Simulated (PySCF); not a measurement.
# Unknown compound

An unknown has the formula C$_{9}$H$_{9}$ClO. Its calculated NMR data are:

¹H NMR (400 MHz, computed): δ 8.83 (d, 1H), 7.45 (d, 1H), 7.41 (s, 1H), 2.81 (s, 3H), 2.55 (s, 3H).

¹³C{¹H} NMR (computed): δ 175.7, 153.1, 153.0, 144.4, 137.1, 132.1, 130.3, 27.7, 24.2.

Method: GIAO PBE0/pcSseg-1 shieldings, geometry from GFN2-xTB, in PySCF (no relativistic terms, a single conformation, fast rotation and ring inversion assumed for equivalent nuclei, gas phase).

Chemical shifts δ = σref − σ; ¹H (σ = 31.72 ppm), ¹³C (σ = 186.93 ppm) against TMS, all at this level.

Question: Choose the structure that fits.
A. Cc1ccc(C(=O)Cl)cc1C
B. CCc1ccc(C(=O)Cl)cc1
C. Cc1ccc(C)c(C(=O)Cl)c1
D. Cc1ccc(C(=O)Cl)c(C)c1
E. O=C(Cl)CCc1ccccc1

Answer: D. 

1. Rings plus π bonds: 5 (1 ring in the answer).
2. 9 carbon signals for 9 carbons: no two carbons are equivalent.
3. Carbon types of the structure: 4 × C, 3 × CH, 2 × CH3, which accounts for all hydrogens.
4. δC 175.7: carbonyl carbon.
5. δC 153.1, 153.0, 130.3: substituted aromatic carbon.
6. δC 144.4, 137.1, 132.1: aromatic CH.
7. δH 8.83, 7.45, 7.41: hydrogen on an aromatic CH.
8. δH 2.81, 2.55: hydrogen on a methyl carbon on an aromatic ring; benzylic-type position, deshielded by the ring.

The others: O=C(Cl)CCc1ccccc1 would give 7 carbon signals, not 9; Cc1ccc(C(=O)Cl)cc1C has carbons computed at 176.4, 152.1, 142.7, 139.5, 138.6, 135.2, 134.2, 23.4, 22.7; CCc1ccc(C(=O)Cl)cc1 would give 7 carbon signals, not 9; Cc1ccc(C)c(C(=O)Cl)c1 has carbons computed at 176.5, 149.4, 143.8, 141.9, 141.7, 136.8, 133.4, 26.7, 23.5.

Carbons that carry Cl, above all several Cl atoms, come out too deshielded, partly because spin–orbit coupling is missing. Shifts are as computed. Against solution values, carbons near 30 ppm lie about +3 ppm off and those near 130 ppm about +5 ppm; carbons on Cl a further +6 ppm. Of 1211 compounds with measured shifts, 218 miss one by over three times the rms of a fit or turn the order of signals round; such compounds aren't used in these exercises. Multiplicities follow the n + 1 count of equivalent neighbours, as no J values were calculated; m marks all less simple cases, F and P coupling included.

Cost: 5 timed runs behind this (PBE0/pcSseg-1 NMR shielding; inputs of 20 atoms) took 50 s to 2.6 min of wall time each (median 60 s), on one thread of various Arm Neoverse and Intel Xeon processors (where recorded). Some hosts were shared, so the times are rough.
